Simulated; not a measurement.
A CCSD(T) single point on CH$_{7}$FGeSi (`C[SiH2][GeH2][F]`).

```yaml
crystal:
  periodic: [false, false, false]
  atoms:
    - {symbol: C, position_ang: [-1.238509, 1.194653, -0.124463]}
    - {symbol: Si, position_ang: [-0.557191, -0.367980, 0.646902]}
    - {symbol: Ge, position_ang: [1.601395, -0.843945, -0.252000]}
    - {symbol: F, position_ang: [1.406693, -0.785983, -1.996744]}
    - {symbol: H, position_ang: [-1.285382, 1.090373, -1.210328]}
    - {symbol: H, position_ang: [-0.604185, 2.052374, 0.108482]}
    - {symbol: H, position_ang: [-2.244674, 1.401266, 0.246775]}
    - {symbol: H, position_ang: [-1.438137, -1.535110, 0.373381]}
    - {symbol: H, position_ang: [-0.412866, -0.231560, 2.123480]}
    - {symbol: H, position_ang: [2.677088, 0.216154, 0.058270]}
    - {symbol: H, position_ang: [2.161169, -2.247244, 0.046745]}
basis:
  gaussian: {orbitals: def2-TZVPP}
correlation: {method: ccsd_t}
output: {orbitals: {seedname: orbitals}}
```

```sh
$ dft run in.yaml --threads 4 --pin off --events-out ev --progress --plain
```

The program prints (abridged):

```
Functional definition: HF
1479 factors; integrals over basis functions are off by at most 1.2e-3 eV
mean field evaluation 1: about -68182.6044 eV, gradient 3.8e1 eV
mean field evaluation 2: about -68182.7658 eV, gradient 3.8e1 eV
mean field evaluation 4: about -68186.2118 eV, gradient 3.9e0 eV
mean field evaluation 8: about -68186.2751 eV, gradient 2.5e-1 eV
mean field -68186.27536103 eV, -2505.7994012004 hartree, gradient 8.5e-6 eV, S^2 0.000000; 0 other end points of the search recorded, 0 dependent functions left out
16 core orbitals not correlated: weight in the atoms' cores, before any rotation towards them, 1.000 or more for the frozen orbitals, at most 0.000 for the correlated occupied ones
reference -68186.27536103 eV, -2505.7994012004 hartree; 18, 18 occupied and 216, 216 virtual orbitals, 1479 factors
second order -22.17913463 eV of doubles, -0.00000000 eV of singles
cycle   1  -22.57019789 eV  change   -3.9e-1 eV  update   1.1e-1
cycle   2  -23.19415756 eV  change   -6.2e-1 eV  update   3.3e-2
cycle   3  -23.32045006 eV  change   -1.3e-1 eV  update   1.7e-2
cycle   4  -23.30901377 eV  change    1.1e-2 eV  update   3.9e-3
cycle   5  -23.30685154 eV  change    2.2e-3 eV  update   1.7e-3
cycle   6  -23.30729264 eV  change   -4.4e-4 eV  update   4.7e-4
cycle   7  -23.30708488 eV  change    2.1e-4 eV  update   1.7e-4
cycle   8  -23.30702638 eV  change    5.9e-5 eV  update   5.4e-5
cycle   9  -23.30704566 eV  change   -1.9e-5 eV  update   2.1e-5
perturbative correction -0.77695378 eV, -0.0285525247 hartree
Total energy: -68210.35936047 eV, -2506.6844718550 hartree
```

It took 3.2 min on 4 threads of a server CPU on a shared host, with 5.3 GiB of host memory at the peak.

The correlation energy is -24.084 eV, 3.2 % of it from (T); the T1 diagnostic reads 0.0117.
